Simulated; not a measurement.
`C[O][Ga]([Br])[O][SiH3]` + H₂O → `[OH][Ga]([Br])[O][SiH3]` + CH₃OH  (formal hydrolysis of a Ga–O bond)

Gas-phase electronic energies from the program, PBE0-D4/def2-TZVP geometries. CCSD(T)/CBS is the MP2 limit (def2-TZVPP, def2-QZVPP) plus CCSD(T) − MP2 in def2-TZVPP, frozen cores. This one scheme is used for every species. Functionals use def2-TZVPP. B3LYP here is the variant with VWN-RPA as its local correlation; programs differ in this. For Br, Ga outer-core shells are correlated without core-valence functions, which leaves a few kJ/mol of doubt a bond. Scalar relativity is left out up to krypton. One conformer a species, not always the lowest.

Is it downhill or uphill in electronic energy at CCSD(T)/CBS, and by how much? (Best estimate.)

The calculation gave: Nearly level: ΔE = -0.1 kcal/mol.

What do these levels give: LDA (SPW92), r2SCANh-D4, revPBE, BLYP, PBE0, B3LYP, r2SCAN0, BHLYP, CAM-B3LYP, HF/def2-SVP, MP2/def2-TZVPP, CCSD/def2-TZVPP? (An estimate is asked.)

Computed: LDA (SPW92) -0.9, r2SCANh-D4 -1.0, revPBE -2.1, BLYP -2.0, PBE0 -1.7, B3LYP -1.8, r2SCAN0 -1.4, BHLYP -1.8, CAM-B3LYP -1.7, HF/def2-SVP -2.0, MP2/def2-TZVPP -0.2, CCSD/def2-TZVPP -0.7 kcal/mol.

Largest T1 diagnostic among the species: 0.012.

Leaving LDA and LC-ωPBE aside and taking each functional with its dispersion term where it has one, the values, not all of them listed here, spread over 1.0 kcal/mol, from B2PLYP to BLYP-D4. LDA lies +0.9 kcal/mol from PBE without D4. At CCSD(T), def2-SVP lies −0.8 kcal/mol from the extrapolated value and def2-TZVPP −0.3 kcal/mol.

Wall-clock times of runs on species here (3 to 12 atoms): CCSD(T)/def2-SVP single point (4 runs), 0.15 to 5 s each on 2 threads, plus one NVIDIA H100 GPU for 2 of the runs; CCSD(T)/def2-QZVPP single point (2 runs), 1.4 to 87 s each on 2 threads. The processor was AMD EPYC 7R13 (where recorded). Some hosts and some GPUs were shared with other jobs. The program was a development build.
